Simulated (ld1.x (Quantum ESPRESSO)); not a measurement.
## PBE PAW dataset for thorium (Th), fully relativistic all-electron reference.

ld1.x (Quantum ESPRESSO) 7.5 input, shortened:

```
&input
   title='Th', zed=90., rel=2, dft='PBE', iswitch=3,
   config='[Rn] 5f1 6d1 7s2 7p0', rel_dist='average'
 /
 &inputp
   pseudotype=3, lpaw=.true., tm=.true., lloc=-1, rcloc=3.05,
   nlcc=.true., new_core_ps=.true.,
   which_augfun='BESSEL', rmatch_augfun=1.10
 /
8
7S  1  0   2.00   0.00  2.65  3.30  0.0
7S  1  0   0.00   3.35  2.65  3.30  0.0
7P  2  1   0.00   0.00  3.10  3.60  0.0
7P  2  1   0.00   0.20  3.10  3.60  0.0
6D  3  2   1.00   0.00  3.80  4.25  0.0
6D  3  2   0.00   0.65  3.80  4.25  0.0
5F  4  3   1.00   0.00  1.35  1.80  0.0
5F  4  3   0.00   0.35  1.35  1.80  0.0
 &test
   configts(1)='5f1 6d1 7s2 7p0'
 /
```

Open shells are filled in proportion to 2j + 1 (rel_dist='average').

Q: Does this generation succeed?

A: No. ld1.x (Quantum ESPRESSO) 7.5 stopped with "new_paw_hamiltonian: negative rho": the spherical valence density built from the smooth waves and the augmentation charge turned negative at some radius.

The run behind this lasted 1.2 s of wall time on one thread (processor not recorded).
